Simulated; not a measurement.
Reaction (substitution at a C–C bond): `CC(Br)(Br)Br` + `[OH][Ti]([F])([Cl])[SeH]` → `C[Se][Ti]([OH])([F])[Cl]` + `BrC(Br)Br`

Gas-phase electronic energies from the program, PBE0-D4/def2-TZVP geometries. CCSD(T)/CBS is the MP2 limit (def2-TZVPP, def2-QZVPP) plus CCSD(T) − MP2 in def2-TZVPP, frozen cores. DFT in def2-TZVPP. B3LYP here is the variant with VWN-RPA as its local correlation; programs differ in this. For Br, Se, Ti outer-core shells are correlated without core-valence functions, which leaves a few kJ/mol of doubt a bond. Scalar relativity is left out up to krypton. Each species was taken in one conformer, which may not be the lowest.

`CC(Br)(Br)Br`:

Z-matrix (Å, degrees):
```
C
C 1 1.506
H 1 1.091 2 109.6
H 1 1.091 2 109.6 3 120.0
H 1 1.091 2 109.6 3 -120.0
Br 2 1.942 1 109.9 3 -60.0
Br 2 1.942 1 109.9 3 60.0
Br 2 1.942 1 109.9 3 180.0
```

`[OH][Ti]([F])([Cl])[SeH]`:

Cartesian coordinates in Å:
```
O 0.540 -0.709 1.508
Ti -0.137 0.247 0.206
F 0.696 1.764 -0.035
Cl -2.273 0.645 0.521
Se 0.182 -1.136 -1.743
H 1.261 -0.791 2.133
H -0.269 -0.019 -2.591
```

`C[Se][Ti]([OH])([F])[Cl]`:

Cartesian coordinates in Å:
```
C -1.474 0.442 1.261
Se -1.105 0.853 -0.624
Ti 0.940 -0.383 -0.676
O 1.598 -0.089 -2.277
F 1.940 0.217 0.635
Cl 0.480 -2.507 -0.311
H -0.598 0.651 1.872
H -1.770 -0.601 1.355
H -2.293 1.091 1.566
H 2.282 0.326 -2.801
```

`BrC(Br)Br`:

Z-matrix (Å, degrees):
```
C
Br 1 1.922
Br 1 1.922 2 111.8
Br 1 1.922 2 111.8 3 -126.1
H 1 1.083 2 107.1 3 116.9
```

(1) Is it downhill or uphill in electronic energy at CCSD(T)/CBS, and by how much? (Best estimate.)

(2) What do these levels give: PBE-D4, ωB97M-V, r2SCAN, PBE0, B3LYP, HF/def2-TZVPP, CCSD(T)/def2-TZVPP, HF/def2-QZVPP, MP2/def2-QZVPP, SCS-MP2/def2-QZVPP, MP2/CBS(def2), CCSD/CBS(def2)? (Estimate.)

Largest T1 diagnostic among the species: 0.023, so the coupled-cluster value is less sure than usual.

Answers

(1) The calculation gave: Uphill: ΔE = +4.8 kcal/mol.

(2) The program gave: PBE-D4 3.3, ωB97M-V 4.9, r2SCAN 4.4, PBE0 3.6, B3LYP 2.4, HF/def2-TZVPP 3.7, CCSD(T)/def2-TZVPP 4.5, HF/def2-QZVPP 3.6, MP2/def2-QZVPP 5.4, SCS-MP2/def2-QZVPP 4.7, MP2/CBS(def2) 5.5, CCSD/CBS(def2) 4.9 kcal/mol.

The D4 term adds +0.8 kcal/mol with B3LYP and +0.4 kcal/mol with PBE0; it sums over pairs of atoms, weighted by their polarisabilities, and B3LYP, whose exchange is more repulsive, gets the larger term. In def2-TZVPP, CCSD(T) changes the Hartree–Fock value by +0.9 kcal/mol (the triples alone add −0.1 kcal/mol) and MP2 changes it by +1.5 kcal/mol. From PBE to PBE0 (25 % exact exchange), in def2-TZVPP and without D4, ΔE moves by +0.8 kcal/mol.

Wall times of runs on species here (5 to 10 atoms): PBE-D4/def2-TZVPP single point (4 runs), 2.5 to 9.5 s each on 2 to 4 threads, plus one NVIDIA H100 GPU for one of the runs; MP2/def2-QZVPP single point (4 runs), 6.5 to 21 s each on 2 to 4 threads, plus one NVIDIA H100 GPU for 3 of the runs; wB97M-V/def2-TZVPP single point (4 runs), 4.4 to 46 s each on 2 to 4 threads, plus one NVIDIA H100 GPU for one of the runs; PBE0-D4/def2-TZVP vibrational analysis (2 runs), 96 s to 1.9 min each on 2 to 4 threads, plus one NVIDIA H100 GPU for one of the runs. They ran on AMD EPYC 7R13 or Arm Neoverse V1. The hosts and some GPUs were shared, so the times are rough. The program was a development build.
